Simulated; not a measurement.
`BC(=N)F` + `O=CCO` → `BC(=O)CO` + `N=CF`  (formal exchange of groups at a B–C bond)

Gas-phase electronic energies from the program, PBE0-D4/def2-TZVP geometries. CBS: MP2 limit from def2 TZ/QZ plus the TZ coupled-cluster correction, frozen cores. This one scheme is used for every species. Functionals use def2-TZVPP. HSE06 is defined as in plane-wave codes. One conformer a species, not always the lowest. Close contacts that the SMILES don't draw, and that count in the energies: O···B 1.73 Å in `BC(=O)CO`.

`BC(=N)F`:

```xyz
7

B    -0.352   -0.635   -0.654
C     0.561    0.235    0.266
N     0.175    1.099    1.092
F     1.865   -0.078    0.279
H    -0.136   -1.801   -0.769
H    -1.300   -0.124   -1.164
H    -0.812    1.305    0.950
```

`O=CCO`:

Z-matrix (Å, degrees):
```
C
C 1 1.497
O 1 1.387 2 112.2
H 1 1.102 2 107.6 3 -123.1
H 1 1.102 2 107.5 3 123.1
O 2 1.203 1 121.7 3 -0.0
H 2 1.108 1 116.7 3 180.0
H 3 0.969 1 105.9 2 0.1
```

`BC(=O)CO`:

```xyz
10

B     0.867   -0.746    0.410
C     0.384    0.764    0.646
O     0.626    1.707    1.344
C    -0.686    0.687   -0.460
O    -0.297   -0.668   -0.868
H     1.931   -0.950   -0.102
H     0.463   -1.573    1.186
H    -1.714    0.713   -0.095
H    -0.556    1.362   -1.305
H    -1.018   -1.295   -0.758
```

`N=CF`:

```xyz
5

N     0.131    0.406   -0.855
C    -0.160   -0.009    0.279
F    -1.135    0.572    0.970
H     0.891   -0.139   -1.250
H     0.274   -0.829    0.855
```

Task: Is it downhill or uphill in electronic energy at CCSD(T)/CBS, and by how much? (Estimate.)

Result: The calculation gave: Nearly level: ΔE = -0.01 eV.

Task: What do these levels give: LDA (SPW92), BLYP-D4, r2SCAN-D4, PBE0-D4, r2SCANh-D4, CAM-B3LYP-D4, PBE0, HSE06, MP2/def2-QZVPP, SCS-MP2/def2-QZVPP, HF/CBS(def2), MP2/CBS(def2)? (Estimate.)

Result: the program gave: LDA (SPW92) -0.22, BLYP-D4 0.02, r2SCAN-D4 -0.05, PBE0-D4 -0.08, r2SCANh-D4 -0.05, CAM-B3LYP-D4 -0.01, PBE0 -0.07, HSE06 -0.07, MP2/def2-QZVPP -0.04, SCS-MP2/def2-QZVPP 0.00, HF/CBS(def2) 0.25, MP2/CBS(def2) -0.03 eV.

Largest T1 diagnostic among the species: 0.014.

Leaving LDA and LC-ωPBE aside and taking each functional with its dispersion term where it has one, the values, not all of them listed here, spread over 0.15 eV, from PBE-D4 to BHLYP-D4. LDA lies −0.15 eV from PBE without D4. In def2-TZVPP, CCSD(T) changes the Hartree–Fock value by −0.28 eV (the triples alone add −0.03 eV) and MP2 changes it by −0.30 eV.

Wall-clock times of runs on species here (5 to 10 atoms): BLYP-D4/def2-TZVPP single point (4 runs), 0.65 to 3.4 s each; PBE0-D4/def2-TZVPP single point (4 runs), 0.75 to 3.9 s each; CAM-B3LYP-D4/def2-TZVPP single point (4 runs), 0.85 to 4.7 s each; r2SCAN-D4/def2-TZVPP single point (4 runs), 1.5 to 7.5 s each; PBE0-D4/def2-TZVP relaxation (4 runs), 7 to 45 s each; CCSD(T)/def2-QZVPP single point, 5.7 min. They ran on 2 threads of Arm Neoverse V1 or Arm Neoverse V2. The hosts were shared, and the program was a development build.
